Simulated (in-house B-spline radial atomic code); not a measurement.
Ionisation energies with and without relativity, with size and susceptibility from the Dirac run. Dirac energy differences include first-order Breit, QED and recoil terms. NIST's values go from ground level to ground level; the uncertainty of those that are theory runs from under 0.1 % in few-electron ions to several per cent in heavy many-electron ones. Computed with a radial B-spline atomic code at the basis-set limit: non-relativistic Hartree-Fock and Dirac-Hartree-Fock, averages of the configuration (point nuclei without relativity, finite nuclei with it).

For ions that NIST doesn't list, the configuration is carried over from the isoelectronic series.

```
 ion      configuration  configuration after  ionisation non-relativistic (eV)  ionisation Dirac Breit and QED (eV)  tabulated value (eV)  radius at density 0.001 (bohr)  diamagnetic susceptibility (10⁻⁶ cm³/mol)
 K4+       [Ne] 3s2 3p3         [Ne] 3s2 3p2                             78.99                                79.01                 82.66                           2.725                                     -7.775
Zn4+           [Ar] 3d8             [Ar] 3d7                             83.84                                83.31                  82.6                           2.359                                    -8.4729
Zr4+  [Ar] 3d10 4s2 4p6    [Ar] 3d10 4s2 4p5                             79.56                                79.85                80.348                           2.894                                    -15.633
Mo4+           [Kr] 4d2             [Kr] 4d1                                 ?                                    ?                     ?                               ?                                          ?
Rh4+           [Kr] 4d5             [Kr] 4d4                                 ?                                    ?                     ?                               ?                                          ?
Te4+      [Kr] 4d10 5s2        [Kr] 4d10 5s1                             54.29                                56.21                  59.3                           3.284                                    -21.228
Rg4+  [Rn] 5f14 6d5 7s2    [Rn] 5f14 6d5 7s1                                 -                                51.90                     -                           3.591                                    -41.867
```

(1) Fill in the row of Mo4+.

(2) Fill in the row of Rh4+.

Answers

(1) ionisation non-relativistic (eV): 52.94; ionisation Dirac Breit and QED (eV): 52.35; tabulated value (eV): 54.417; radius at density 0.001 (bohr): 3.028; diamagnetic susceptibility (10⁻⁶ cm³/mol): -17.247.

(2) ionisation non-relativistic (eV): 61.82; ionisation Dirac Breit and QED (eV): 61.12; tabulated value (eV): 63; radius at density 0.001 (bohr): 2.958; diamagnetic susceptibility (10⁻⁶ cm³/mol): -18.079.

Timing: 27 timed runs behind this took 0.03 to 2.2 s of wall time each (median 0.87 s), on one thread (processor not recorded).
